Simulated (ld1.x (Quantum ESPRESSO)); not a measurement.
**Transferability test, PAW potential for Sc**

ld1.x (Quantum ESPRESSO) 7.5 input, shortened:

```
&input
   title='Sc', zed=21., rel=1, dft='PZ', iswitch=3,
   config='[Ar] 3d1 4s1 4p1'
 /
 &inputp
   pseudotype=3, lpaw=.true., tm=.true., lloc=-2, rcloc=1.45,
   nlcc=.true., new_core_ps=.true., rcore=0.90,
   which_augfun='PSQ', rmatch_augfun_nc=.true.
 /
6
3S  1  0   2.00   0.00  1.55  1.95  0.0
4S  2  0   1.00   0.00  1.55  1.95  0.0
3P  2  1   6.00   0.00  1.65  1.75  0.0
4P  3  1   1.00   0.00  1.65  1.75  0.0
3D  3  2   1.00   0.00  1.70  2.05  0.0
3D  3  2   0.00   0.10  1.70  2.05  0.0
 &test
   configts(1)='3s2 3p6 3d1 4s1 4p1'
 /
```

Energies are relative to the spin-unpolarised reference configuration 3s2 3p6 3d1 4s1 4p1; without spin polarisation the order of configurations can differ from experiment. Spin-polarised rows fill each open shell by Hund’s rule, majority spin first.

| valence configuration | charge | ΔE all-electron (eV) | error AE − PS (meV) |
| --- | --- | --- | --- |
| 3s2 3p6 3d1 4s2 4p0 | 0 | -2.841 | +0.3 |
| 3s2 3p6 3d1 4s1 4p0 | +1 | 4.226 | -0.2 |
| 3s2 3p6 3d1 4s0 4p0 | +2 | 17.187 | -0.9 |
| 3s2 3p6 3d2 4s0 4p0 | +1 | 4.878 | -2.3 |
| 3s2 3p5 3d1 4s2 4p0 | +1 | 37.302 | +5.1 |
| 3s2 3p6 3d0 4s2 4p1 | 0 | 0.778 | +6.5 |
| 3s2 3p6 3d2 4s1 4p0 | 0 | -1.220 | -1.0 |
| 3s2 3p6 3d1 4s1 4p1 (spin-polarised) | 0 | -0.882 | -0.1 |
| 3s2 3p6 3d1 4s2 4p0 (spin-polarised) | 0 | -2.992 | +0.1 |

Cost: the calculation behind this took 1.9 s (wall time) on one thread (processor not recorded).
